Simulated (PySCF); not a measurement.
**Computed structure and properties of [La(COT)(NH2)2]−**

System: [La(COT)(NH2)2]− (singlet); start: displaced along the imaginary mode (C2). Method: PySCF 2.14.0, RKS PBE, La lcecp-1-SVP with ECP46, C def2-SVP, H def2-SVP, N def2-SVP; non-relativistic Hamiltonian with scalar-relativistic core potentials where named; density fitting; no spin-orbit coupling.

Input of the relaxation:

```python
mol = gto.M(atom='''
La     0.00000     0.00000    -0.64268
C      1.85065    -0.00032     1.59087
C      1.31364     1.31248     1.52161
C     -0.00104     1.86660     1.45612
C     -1.31739     1.31562     1.51722
C     -1.85065     0.00032     1.59087
C     -1.31364    -1.31248     1.52161
C      0.00104    -1.86660     1.45612
C      1.31739    -1.31562     1.51722
H      2.95310     0.00186     1.54549
H      2.09866     2.08515     1.44741
H      0.00072     2.96780     1.37316
H     -2.10255     2.08956     1.45631
H     -2.95310    -0.00186     1.54549
H     -2.09866    -2.08515     1.44741
H     -0.00072    -2.96780     1.37316
H      2.10255    -2.08956     1.45631
N      1.89724    -0.00828    -2.09885
H      2.57785    -0.81696    -2.20292
H      2.31856     0.80865    -2.63036
N     -1.89724     0.00828    -2.09885
H     -2.57785     0.81696    -2.20292
H     -2.31856    -0.80865    -2.63036''',
    basis={'La': 'lcecp-1-SVP', 'C': 'def2-SVP', 'H': 'def2-SVP', 'N': 'def2-SVP'},
    ecp={'La': 'lcecp-1-SVP'},
    charge=-1, spin=0)
mf = dft.RKS(mol, xc='PBE')
mf.grids.atom_grid = (50, 194)  # f atoms: unpruned, at least (60, 302)
mf = mf.density_fit()  # fitting sets: La AutoAux, C def2-universal-JKFIT, H def2-universal-JKFIT, N def2-universal-JKFIT
mf.conv_tol = 1e-08; mf.max_cycle = 55
mf.kernel(dm0)  # dm0: converged density of the start geometry
# quasi-Newton relaxation in Cartesian coordinates to a largest gradient under 0.00045 Eh/bohr, steps kept in the point group
```

Run from Python with OMP_NUM_THREADS=4; the lines above give its settings. Where DIIS fails, smearing, a level shift and second-order steps follow.
It took 7.7 min on 4 threads of Arm Neoverse V1, on a shared host, from the converged density of the start.

Course of the relaxation:

```
step  energy above end (eV)  largest force component within the symmetry (eV/Å)
   0                 0.2975                                               1.020
   1                 0.2084                                               0.057
   2                 0.1953                                               0.060
   3                 0.1808                                               0.121
   4                 0.1618                                               0.327
   5                 0.1509                                               0.527
   6                 0.1313                                               0.433
   7                 0.0897                                               0.255
  19                 0.0014                                               0.058
  20                 0.0009                                               0.045
  21                 0.0005                                               0.056
  22                 0.0001                                               0.030
  23                 0.0000                                               0.012
  24                 0.0000                                               0.006
```
(The steps between are left out.)

Relaxed geometry (C2):

```xyz
23

La    0.0000    0.0000   -0.5770
C     1.8617    0.0243    1.6449
C     1.2987    1.3292    1.5931
C    -0.0281    1.8586    1.5557
C    -1.3389    1.2988    1.6095
C    -1.8617   -0.0243    1.6449
C    -1.2987   -1.3292    1.5931
C     0.0281   -1.8586    1.5557
C     1.3389   -1.2988    1.6095
H     2.9655    0.0417    1.6174
H     2.0670    2.1189    1.5203
H    -0.0406    2.9596    1.4710
H    -2.1293    2.0681    1.5604
H    -2.9655   -0.0417    1.6174
H    -2.0670   -2.1189    1.5203
H     0.0406   -2.9596    1.4710
H     2.1293   -2.0681    1.5604
N     1.6712   -0.1904   -2.2478
H     2.6572   -0.4696   -2.1294
H     1.5773    0.0252   -3.2518
N    -1.6712    0.1904   -2.2478
H    -2.6572    0.4696   -2.1294
H    -1.5773   -0.0252   -3.2518
```

```csv
contact,Å
La1–C4 (COT),2.829
La1–N18 (NH2),2.371
La1–N21 (NH2),2.371
```

On the finer grid (75, 302):

```yaml
HOMO: -0.08 eV
LUMO: 2.47 eV
Dipole_about_the_centre_of_mass: 1.68 D
Set_of_Mulliken_populations_of_La1_outside_the_core_potential: s 2.23, p 6.32, d 1.80, f 0.07
D3_BJ_dispersion_energy_not_in_the_energies: -0.675 eV
```

| atom | Mulliken (e) | Löwdin (e) | spin (e) |
| --- | --- | --- | --- |
| La1 | 0.58 | 0.26 | 0.00 |
| C2 | -0.06 | -0.12 | 0.00 |
| C3 | -0.09 | -0.13 | 0.00 |
| C4 | -0.12 | -0.13 | 0.00 |
| C5 | -0.08 | -0.13 | 0.00 |
| C6 | -0.06 | -0.12 | 0.00 |
| C7 | -0.09 | -0.13 | 0.00 |
| C8 | -0.12 | -0.13 | 0.00 |
| C9 | -0.08 | -0.13 | 0.00 |
| H10 | -0.03 | 0.03 | 0.00 |
| H11 | -0.03 | 0.03 | 0.00 |
| H12 | -0.03 | 0.03 | 0.00 |
| H13 | -0.03 | 0.03 | 0.00 |
| H14 | -0.03 | 0.03 | 0.00 |
| H15 | -0.03 | 0.03 | 0.00 |
| H16 | -0.03 | 0.03 | 0.00 |
| H17 | -0.03 | 0.03 | 0.00 |
| N18 | -0.48 | -0.35 | 0.00 |
| H19 | 0.08 | 0.05 | 0.00 |
| H20 | 0.08 | 0.05 | 0.00 |
| N21 | -0.48 | -0.35 | 0.00 |
| H22 | 0.08 | 0.05 | 0.00 |
| H23 | 0.08 | 0.05 | 0.00 |

The large-core potential holds the 4f shell empty.

No frequency check is given here. The steps kept the symmetry C2 of the start, so a lower state may lie off it.

Rigid scan of COT along the line from its metal, all other atoms held (where the atom bridges, its other bond changes as well):

(distance to the ring centre (Å), energy (eV)): (1.85, 0.537), (1.95, 0.223), (2.05, 0.053), (2.15, 0.000), (2.25, 0.042), (2.35, 0.157), (2.45, 0.330), (2.60, 0.665)

Taking off one NH2 (charge -1, singlet; the rest: singlet) in vacuum, both parts rigid, costs 5.37 eV; the small basis without counterpoise inflates it.

Rigid scan of NH2 along the line from its metal, all other atoms held (where the atom bridges, its other bond changes as well):

(distance to N18 (Å), energy (eV)): (2.07, 0.670), (2.17, 0.261), (2.27, 0.057), (2.37, 0.000), (2.47, 0.044), (2.57, 0.156), (2.77, 0.495), (3.07, 1.101), (3.47, 1.852), (3.97, 2.582)

One start shape was tried, so this needn't be the lowest isomer.
